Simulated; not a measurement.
Isolated molecules relaxed with PBE0-D4/def2-TZVP; ΔE leaves out vibrations. CCSD(T)/CBS adds triple-zeta CCSD(T) − MP2 to the extrapolated MP2 energy (def2 sets, frozen cores). Double bonds are as drawn, so ΔE can hold a change between cis and trans. Functionals use def2-TZVPP. B3LYP here is the variant with VWN-RPA as its local correlation; programs differ in this. For Br outer-core shells are correlated without core-valence functions, which leaves a few kJ/mol of doubt a bond. Scalar relativity is left out up to krypton. One conformer a species, not always the lowest.

Reaction (redistribution): `[AlH2][O][SiH2]Br` + `F/[C]([AlH2])=C\[SiH3]` → `[AlH2][O][SiH2][AlH2]` + `F/C(Br)=C\[SiH3]`

`[AlH2][O][SiH2]Br`:

Cartesian coordinates in Å:
```
Al 0.679 1.151 -1.330
O -0.188 0.202 -0.231
Si -0.692 -0.798 0.924
Br 1.066 -1.708 1.946
H 1.038 0.509 -2.724
H 1.033 2.626 -0.897
H -1.479 -1.913 0.354
H -1.458 -0.070 1.959
```

`F/[C]([AlH2])=C\[SiH3]`:

```xyz
11

F    -1.283    0.029   -1.233
C    -0.283   -0.558   -0.517
Al    0.160   -2.431   -0.904
C     0.329    0.190    0.402
Si   -0.108    1.974    0.756
H     1.333   -3.039   -0.032
H    -0.620   -3.242   -2.014
H     1.123   -0.299    0.960
H    -1.523    2.093    1.192
H     0.095    2.814   -0.452
H     0.776    2.470    1.842
```

`[AlH2][O][SiH2][AlH2]`:

```xyz
10

Al   -1.018    1.601   -1.686
O    -0.259    0.299   -0.944
Si    0.473   -0.975   -0.228
Al    0.619   -0.696    2.217
H    -2.592    1.566   -1.820
H    -0.116    2.792   -2.202
H     1.836   -1.157   -0.817
H    -0.273   -2.227   -0.568
H     1.285   -1.817    3.129
H     0.046    0.614    2.920
```

`F/C(Br)=C\[SiH3]`:

Z-matrix (Å, degrees):
```
Si
C 1 1.865
H 1 1.485 2 110.8
H 1 1.484 2 107.7 3 -119.5
H 1 1.485 2 110.8 3 120.9
C 2 1.321 1 122.4 3 -62.2
H 2 1.083 1 120.8 3 117.8
Br 6 1.875 2 126.3 1 -180.0
F 6 1.326 2 122.5 1 0.0
```

CCSD(T)/CBS gives +1.95 eV.

**Question.** Another level gave +1.86 eV. Which?
A. CCSD/def2-TZVPP
B. B3LYP/def2-TZVPP
C. PBE0/def2-TZVPP
D. HF/def2-TZVPP

**Answer.** B. B3LYP 1.86, CCSD/def2-TZVPP 1.90, HF/def2-TZVPP 2.13, PBE0 1.76 eV.

Largest T1 diagnostic among the species: 0.013.

From PBE to PBE0 (25 % exact exchange), in def2-TZVPP and without D4, ΔE moves by +0.11 eV. In def2-TZVPP, CCSD(T) changes the Hartree–Fock value by −0.26 eV (the triples alone add −0.03 eV) and MP2 changes it by −0.17 eV.

CCSD(T)/CBS has its own doubt, a few kJ/mol and more with outer-core shells, so smaller differences from it don't rank the levels.

Wall-clock times of runs on species here (8 to 11 atoms): PBE0-D4/def2-TZVPP single point (4 runs), 2.3 to 4.2 s each; PBE0-D4/def2-TZVP relaxation (4 runs), 18 to 71 s each; CCSD(T)/def2-TZVPP single point (4 runs), 33 s to 6.9 min each; PBE0-D4/def2-TZVP vibrational analysis (2 runs), 2.6 to 2.8 min each. They ran on 2 to 4 threads of various Arm Neoverse and Intel Xeon processors (where recorded). Some hosts were shared with other jobs. The program was a development build.
